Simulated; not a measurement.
Values are calculated unless marked as measured or tabulated.
Species: U52+. Configuration: [Kr] 4d4. Level of theory: Dirac Kohn-Sham, LB94 model potential, spin-unpolarised, spherical densities, finite nucleus; open shells fill j = l - 1/2 first; Fermi nuclear charge, rms radius 5.8571 fm (a radial shooting solver on a logarithmic mesh with Libxc functionals).

Radial electron density D(r) = 4 pi r^2 rho(r):

r (bohr),D(r) (e/bohr)
0.000547,10.06
0.0006167,11.92
0.0006953,14.08
0.000784,16.59
0.0008839,19.50
0.0009966,22.86
0.001115,26.45
0.001257,30.83
0.001417,35.80
0.001598,41.40
0.001802,47.67
0.002031,54.63
0.00229,62.25
0.002582,70.49
0.002911,79.29
0.003283,88.49
0.003672,97.28
0.00414,106.7
0.004668,115.8
0.005263,124.1
0.005934,131.4
0.00669,137.2
0.007543,141.2
0.008505,143.0
0.009589,142.6
0.01081,140.2
0.01219,136.4
0.01363,132.2
0.01537,128.2
0.01733,125.9
0.01954,126.5
0.02204,130.9
0.02484,139.1
0.02801,150.1
0.03158,162.0
0.03561,172.0
0.04015,177.2
0.04491,176.1
0.05063,168.4
0.05709,156.5
0.06437,144.8
0.07258,138.1
0.08183,139.5
0.09226,148.1
0.104,158.4
0.1173,162.4
0.1322,153.9
0.1491,132.5
0.1668,106.4
0.188,80.97
0.212,65.72
0.239,61.26
0.2695,61.44
0.3039,58.44
0.3426,48.49
0.3863,33.71
0.4356,19.20
0.4911,8.799
0.5493,3.430
0.6193,0.9733
0.6983,0.2078
0.7873,0.03237
0.8877,0.003552
1.001,0.0002637

D(r) has 4 maxima, at r = 0.00885, 0.0415, 0.115, 0.267 bohr, and minima at 0.0180, 0.0755, 0.245 bohr, inside which lie 2.07, 10.98, 29.97 electrons.

The calculation behind this needed 0.2 s on one thread (processor not recorded).
